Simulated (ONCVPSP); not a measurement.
lutetium (Lu) ONCV: all-electron and pseudo phase curves

Lu (Z = 71), optimised norm-conserving Vanderbilt (ONCV), made with ONCVPSP 4.0.1 (PBE, fully relativistic). Core [Kr] 4d10, reference 4f13.5 5s2 5p6 5d1.5 6s2. Waves: 5s+6s: rc 2.15 bohr, ncon 4, nbas 8, qcut 5.9 1/bohr, 2 projectors; 5p: rc 1.70 bohr, ncon 4, nbas 7, qcut 7.1 1/bohr, 2 projectors, debl 2.7 Ha; 5d: rc 3.15 bohr, ncon 4, nbas 9, qcut 4.4 1/bohr, 2 projectors, debl 2.2 Ha; 4f: rc 0.95 bohr, ncon 4, nbas 9, qcut 18.7 1/bohr, 1 projector. Local part: polynomial inside 0.65 bohr (lpopt 5, dvloc0 0 Ha). Core correction: Teter function, fcfact 2, rcfact 1.15.

Open shells are filled in proportion to 2j + 1.

The phase is arctan(r·R′/R) of the radial function R(r), unwrapped; energies in Ha, scanned from -4 to 5 Ha. A pole is an energy at which the radial function vanishes at the test radius. The pseudo phase is shifted by a multiple of π to meet the all-electron one at the reference energy, and phase errors are pseudo minus all-electron; the curves can meet again beyond the range given. Levels narrower than the energy grid can be missing from the lists of poles. Where the grid stepped over a known ghost or core level, its pole and its step of π were put in at the level’s energy.

For each channel, where are the poles, and over which energies does the pseudopotential scatter like the atom?

| channel | radius (bohr) | reference energy (Ha) | poles, all-electron | poles, pseudo | unbroken range about the reference energy with phases within 0.05 rad | phase error 1 Ha above the reference energy (rad) |
| --- | --- | --- | --- | --- | --- | --- |
| s | 2.19 | -0.18 | -2.20, 3.07 | -2.20, 2.86 | below 3.5 | -0.002 |
| p3/2 | 1.72 | -1.15 | 0.06 | 0.06 | the whole range | -0.000 |
| p1/2 | 1.72 | -1.41 | -0.47 | -0.47 | the whole range | -0.000 |
| d5/2 | 3.19 | -0.08 | 0.14, 2.20 | -0.55, 0.14, 2.20 | -0.5 to 0.7 | +0.081 |
| d3/2 | 3.19 | -0.09 | 0.10, 2.15 | -0.15, 0.11, 2.15 | -0.1 to 0.6 | +0.091 |
| f7/2 | 0.96 | -0.46 | 1.16 | 1.21 | below 3.9 | +0.004 |
| f5/2 | 0.96 | -0.51 | 1.05 | 1.10 | below 3.8 | +0.004 |

Note: ghosts flagged at negative energy: s at -586.7 eV, p3/2 at -210.4 eV, d5/2 at -15.2 eV, p1/2 at -150.8 eV, d3/2 at -4.2 eV; no localised positive-energy state flagged. A true bound ghost makes a file unfit for plane-wave use.

Phases in the p1/2 channel:

| E (Ha) | all-electron | pseudo |
| --- | --- | --- |
| -3.98 | 1.200 | 1.200 |
| -3.74 | 1.167 | 1.167 |
| -3.50 | 1.124 | 1.124 |
| -3.26 | 1.066 | 1.066 |
| -3.02 | 0.983 | 0.984 |
| -2.78 | 0.857 | 0.858 |
| -2.54 | 0.648 | 0.648 |
| -2.30 | 0.279 | 0.280 |
| -2.06 | -0.278 | -0.278 |
| -1.82 | -0.792 | -0.792 |
| -1.58 | -1.107 | -1.107 |
| -1.34 | -1.288 | -1.288 |
| -1.10 | -1.403 | -1.403 |
| -0.86 | -1.482 | -1.482 |
| -0.62 | -1.541 | -1.541 |
| -0.38 | -1.589 | -1.589 |
| -0.14 | -1.629 | -1.629 |
| 0.10 | -1.666 | -1.666 |
| 0.34 | -1.701 | -1.701 |
| 0.58 | -1.736 | -1.736 |
| 0.82 | -1.773 | -1.773 |
| 1.06 | -1.814 | -1.814 |
| 1.30 | -1.860 | -1.860 |
| 1.54 | -1.915 | -1.915 |
| 1.78 | -1.985 | -1.985 |
| 2.02 | -2.078 | -2.078 |
| 2.26 | -2.206 | -2.206 |
| 2.50 | -2.394 | -2.394 |
| 2.74 | -2.673 | -2.674 |
| 2.98 | -3.057 | -3.058 |
| 3.22 | -3.470 | -3.471 |
| 3.46 | -3.801 | -3.802 |
| 3.70 | -4.028 | -4.029 |
| 3.94 | -4.179 | -4.181 |
| 4.18 | -4.284 | -4.285 |
| 4.42 | -4.360 | -4.361 |
| 4.66 | -4.417 | -4.418 |
| 4.90 | -4.461 | -4.463 |

Run time: the ONCVPSP run behind this took 9.9 s on one thread (processor not recorded).
